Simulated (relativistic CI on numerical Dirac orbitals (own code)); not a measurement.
## Line list: Forbidden lines, Es³¹⁺

Calculated at this level of theory: Dirac-Coulomb-Breit CI, KLI orbitals optimised for each configuration, model QED, unscaled Slater integrals (own radial code, finite nucleus).

CI space (outside the closed core [Kr] 4d10): 4f¹⁴5s²5p⁶, 4f¹⁴5s²5p⁵5d, 4f¹⁴5s5p⁶5d, 4f¹⁴5s²5p⁵5f, 4f¹⁴5s²5p⁵5g, 4f¹⁴5s5p⁶5f, 4f¹⁴5s²5p⁵6s, 4f¹⁴5s5p⁶5g, 4f¹⁴5s²5p⁵6p, 4f¹³5s²5p⁶5d, 4f¹⁴5s5p⁶6s, 4f¹⁴5s²5p⁵6d, 4f¹⁴5s5p⁶6p, 4f¹⁴5s²5p⁵6f, 4f¹⁴5p⁶5d5f, 4f¹⁴5s²5p⁵7s, 4f¹⁴5p⁶5d², 4f¹⁴5p⁵5d³, 4f¹⁴5p⁵5d²5f, 4f¹⁴5p⁵5d²5g, 4f¹⁴5p⁵5d²6s, 4f¹⁴5p⁶5f², 4f¹⁴5p⁵5d5f², 4f¹⁴5p⁵5f³, 4f¹⁴5p⁵5f²5g, 4f¹⁴5p⁵5f²6s, 4f¹⁴5p⁶5g², 4f¹⁴5p⁵5d5g², 4f¹⁴5p⁵5f5g², 4f¹⁴5p⁵5g³, 4f¹⁴5p⁵5g²6s. Double excitations out of closed p, d and f shells are left out; levels of such configurations are missing from the list, as are those of other unlisted configurations, and high levels can miss mixing partners. These lack a partner that the ground configuration has and come out too high: 4f¹⁴5s²5p⁵6p, 4f¹³5s²5p⁶5d, 4f¹⁴5s²5p⁵6d, 4f¹⁴5s²5p⁵6f, 4f¹⁴5s²5p⁵7s.

| λ vac (Å) | Lower | Upper | Type | A (s⁻¹) | log gf |
| --- | --- | --- | --- | --- | --- |
| 18.062 | 4f¹⁴5s²5p⁵5d ³F°4 [6] | 4f¹⁴5p⁵5d³ ³H°6 [185] | E2 | 1.99e+06 | -5.90 |
| 32.550 | 4f¹⁴5s²5p⁵5d ³F°4 [6] | 4f¹³5s²5p⁶5d ³G°5 [74] | E2 | 1.87e+07 | -4.49 |
| 32.739 | 4f¹⁴5s²5p⁵5d ¹D°2 [7] | 4f¹³5s²5p⁶5d ¹F°3 [73] | E2 | 3.00e+07 | -4.47 |
| 32.770 | 4f¹⁴5s²5p⁵5f ³D1 [14] | 4f¹⁴5p⁶5d² ³P1 [116] | E2 | 8.61e+07 | -4.38 |
| 32.830 | 4f¹⁴5s²5p⁵5d ³F°4 [6] | 4f¹³5s²5p⁶5d ³H°6 [69] | E2 | 7.12e+07 | -3.82 |
| 32.931 | 4f¹⁴5s²5p⁵5d ¹D°2 [7] | 4f¹³5s²5p⁶5d ¹D°2 [70] | E2 | 2.16e+07 | -4.76 |
| 33.037 | 4f¹⁴5s²5p⁵5d ³F°3 [4] | 4f¹³5s²5p⁶5d ³H°5 [59] | E2 | 6.68e+07 | -3.92 |
| 33.043 | 4f¹⁴5s²5p⁵5d ³D°3 [8] | 4f¹³5s²5p⁶5d ³G°5 [74] | E2 | 3.77e+07 | -4.17 |
| 33.072 | 4f¹⁴5s²5p⁵5d ³D°3 [8] | 4f¹³5s²5p⁶5d ¹F°3 [73] | E2 | 1.30e+07 | -4.83 |
| 33.094 | 4f¹⁴5s²5p⁵5f ³D1 [14] | 4f¹⁴5p⁶5d² ³F3 [114] | E2 | 3.66e+07 | -4.38 |
| 33.268 | 4f¹⁴5s²5p⁵5d ³D°3 [8] | 4f¹³5s²5p⁶5d ¹D°2 [70] | E2 | 3.77e+06 | -5.51 |
| 33.468 | 4f¹⁴5s²5p⁵5f ³D2 [15] | 4f¹⁴5p⁶5d² ³F3 [114] | E2 | 6.03e+07 | -4.15 |
| 34.464 | 4f¹⁴5s²5p⁵5d ¹P°1 [9] | 4f¹³5s²5p⁶5d ¹D°2 [70] | E2 | 1.38e+07 | -4.91 |
| 34.601 | 4f¹⁴5s²5p⁵5f ³D2 [15] | 4f¹⁴5p⁶5d² ³P0 [113] | E2 | 9.37e+07 | -4.77 |
| 35.386 | 4f¹⁴5s5p⁶5d ¹D2 [27] | 4f¹⁴5p⁶5d² ¹S0 [126] | E2 | 1.04e+09 | -3.71 |
| 35.566 | 4f¹⁴5s5p⁶5d ³D3 [26] | 4f¹⁴5p⁶5d² ¹D2 [124] | E2 | 2.06e+08 | -3.71 |
| 35.899 | 4f¹⁴5s5p⁶5d ³D1 [22] | 4f¹⁴5p⁶5d² ³P1 [116] | E2 | 3.81e+08 | -3.66 |
| 35.972 | 4f¹⁴5s5p⁶5d ³D2 [23] | 4f¹⁴5p⁶5d² ³P1 [116] | E2 | 4.91e+07 | -4.54 |
| 35.992 | 4f¹⁴5s5p⁶5d ³D1 [22] | 4f¹⁴5p⁶5d² ³P2 [115] | E2 | 2.53e+08 | -3.61 |
| 36.065 | 4f¹⁴5s5p⁶5d ³D2 [23] | 4f¹⁴5p⁶5d² ³P2 [115] | E2 | 1.54e+08 | -3.82 |
| 36.081 | 4f¹⁴5s5p⁶5d ¹D2 [27] | 4f¹⁴5p⁶5d² ¹D2 [124] | E2 | 7.46e+08 | -3.14 |
| 36.289 | 4f¹⁴5s5p⁶5d ³D1 [22] | 4f¹⁴5p⁶5d² ³F3 [114] | E2 | 1.61e+08 | -3.65 |
| 36.363 | 4f¹⁴5s5p⁶5d ³D2 [23] | 4f¹⁴5p⁶5d² ³F3 [114] | E2 | 2.81e+08 | -3.41 |
| 36.476 | 4f¹⁴5s5p⁶5f ³F°4 [64] | 4f¹⁴5p⁶5d5f ³H°6 [205] | E2 | 4.24e+08 | -2.96 |
| 37.611 | 4f¹⁴5s5p⁶5d ³D3 [26] | 4f¹⁴5p⁶5d² ³P1 [116] | E2 | 3.40e+08 | -3.67 |
| 37.705 | 4f¹⁴5s5p⁶5d ³D2 [23] | 4f¹⁴5p⁶5d² ³P0 [113] | E2 | 6.85e+08 | -3.84 |
| 37.712 | 4f¹⁴5s5p⁶5d ³D3 [26] | 4f¹⁴5p⁶5d² ³P2 [115] | E2 | 2.76e+08 | -3.53 |
| 38.038 | 4f¹⁴5s5p⁶5d ³D3 [26] | 4f¹⁴5p⁶5d² ³F3 [114] | E2 | 2.06e+08 | -3.51 |
| 38.322 | 4f¹⁴5s5p⁶5d ³D1 [22] | 4f¹⁴5p⁶5d² ³F2 [108] | E2 | 2.12e+08 | -3.63 |
| 38.405 | 4f¹⁴5s5p⁶5d ³D2 [23] | 4f¹⁴5p⁶5d² ³F2 [108] | E2 | 4.12e+08 | -3.34 |
| 38.628 | 4f¹⁴5s5p⁶5d ¹D2 [27] | 4f¹⁴5p⁶5d² ³F3 [114] | E2 | 9.07e+07 | -3.85 |
| 43.451 | 4f¹⁴5s²5p⁵5d ³P°2 [12] | 4f¹³5s²5p⁶5d ³D°2 [81] | E2 | 1.15e+07 | -4.79 |
| 57.400 | 4f¹⁴5s²5p⁵5d ³P°0 [2] | 4f¹⁴5s²5p⁵6s ³P°2 [24] | E2 | 1.09e+07 | -4.57 |
| 58.296 | 4f¹⁴5s²5p⁵5d ³F°2 [10] | 4f¹⁴5s²5p⁵6s ³P°0 [38] | E2 | 1.02e+08 | -4.28 |
| 58.378 | 4f¹⁴5s²5p⁵5d ³P°1 [3] | 4f¹⁴5s²5p⁵6s ³P°2 [24] | E2 | 3.03e+07 | -4.11 |
| 58.891 | 4f¹⁴5s²5p⁵5d ³F°3 [4] | 4f¹⁴5s²5p⁵6s ³P°2 [24] | E2 | 3.00e+07 | -4.11 |
| 59.160 | 4f¹⁴5s²5p⁵5d ³D°2 [5] | 4f¹⁴5s²5p⁵6s ³P°2 [24] | E2 | 3.58e+07 | -4.03 |
| 63.843 | 4f¹⁴5s²5p⁵5d ³F°4 [6] | 4f¹⁴5s²5p⁵6s ³P°2 [24] | E2 | 6.95e+07 | -3.67 |
| 64.246 | 4f¹⁴5s²5p⁵5d ³P°2 [12] | 4f¹⁴5s²5p⁵6s ³P°0 [38] | E2 | 1.06e+08 | -4.18 |
| 64.464 | 4f¹⁴5s²5p⁵5d ¹D°2 [7] | 4f¹⁴5s²5p⁵6s ³P°2 [24] | E2 | 8.87e+06 | -4.56 |
| 65.767 | 4f¹⁴5s²5p⁵5d ³D°3 [8] | 4f¹⁴5s²5p⁵6s ³P°2 [24] | E2 | 2.57e+07 | -4.08 |
| 109.69 | 4f¹⁴5s²5p⁵5d ³F°4 [6] | 4f¹⁴5s²5p⁵5d ³F°3 [13] | M1 | 7.55e+06 | -4.02 |
| 113.14 | 4f¹⁴5s²5p⁵5d ¹D°2 [7] | 4f¹⁴5s²5p⁵5d ³P°2 [12] | M1 | 4.43e+06 | -4.37 |
| 114.71 | 4f¹⁴5s²5p⁵5d ³F°3 [4] | 4f¹⁴5s²5p⁵5d ³F°2 [10] | M1 | 7.71e+06 | -4.12 |
| 115.50 | 4f¹⁴5s²5p⁵5d ³D°3 [8] | 4f¹⁴5s²5p⁵5d ³F°3 [13] | M1 | 3.06e+06 | -4.37 |

Terms are leading LS components. Brackets give the number of a level in order of energy, since labels repeat. The list gives strong lines, with weight on those to low levels, among the lowest 400 of 5926 levels, so that lines to higher ones, which can be the strongest, are missing. Levels whose partners in the same complex of configurations lie outside the list can be far off, and so can their lines. Rates are taken at the computed energies, electric ones in the length gauge.

At this charge energies of transitions that change n are usually good to better than 1 %, and those within a shell (Δn = 0) to a few per cent.

Task: From the table, what is the radiative lifetime of 4f¹⁴5s²5p⁵6s ³P°2?

Result: The listed rates from this level add up to about 2.11e+08 s⁻¹, 99 % of its decay; with all channels τ = 4.68e-09 s.

LS names give the leading component of a level, which can be under half, so a name can repeat, a term be missing and a line seem to break the LS rules.

Timing: the run behind this took 5.5 s (wall time) on one thread of AMD EPYC 9R14 (Zen 4). The host was shared, so the time is rough.
